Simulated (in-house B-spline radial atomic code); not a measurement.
## Ionising Pa V (Pa4+) with different functionals

Computed with a radial B-spline atomic code at the basis-set limit: four-component Dirac-Coulomb Hamiltonian, Fermi nucleus of rms radius 5.69952 fm, spin-restricted, spherical fractional occupations for the functionals, and exact exchange of hybrids averaged over the configuration. The ionisation energy is the difference of two self-consistent energies, [Rn] 5f1 → [Xe] 4f14 5d10 6s2 6p6, without Breit or QED terms; ε is the level of the shell that loses the electron (mean over j). The electron is taken from both j subshells in proportion to 2j + 1, so the result is a j average, not the step between ground levels.

| method | rung | ΔSCF (eV) | -ε(5f) (eV) |
| --- | --- | --- | --- |
| BHandHLYP | global hybrid | 44.33 | 41.25 |
| B3LYP | global hybrid | 44.88 | 39.20 |
| CAM-B3LYP | range-separated hybrid | ? | ? |
| LC-wPBE | range-separated hybrid | ? | ? |

Problem. What does CAM-B3LYP give?

Solution. ΔSCF 44.78 eV, and -ε(5f) = 41.02 eV.

Problem. What does LC-wPBE give?

Solution. ΔSCF 44.87 eV, and -ε(5f) = 42.47 eV.

Problem. Among the functionals, which spreads more, the ΔSCF values or the orbital energies?

Solution. The orbital energies: ΔSCF values span about 0.55 eV and the orbital energies 3.27 eV; here energy differences depend much less on the functional than eigenvalues do.

Problem. How do they compare with the NIST value?

Solution. NIST lists 44.3 eV ± 0.4 (tabulated theory, ground level to ground level). Errors run from +0.03 to +0.58 eV; all lie within about twice that uncertainty, so the table can't rank the methods.

Timing: 4 timed runs behind this needed 2 to 8.2 s of wall time each, on one thread (processor not recorded).
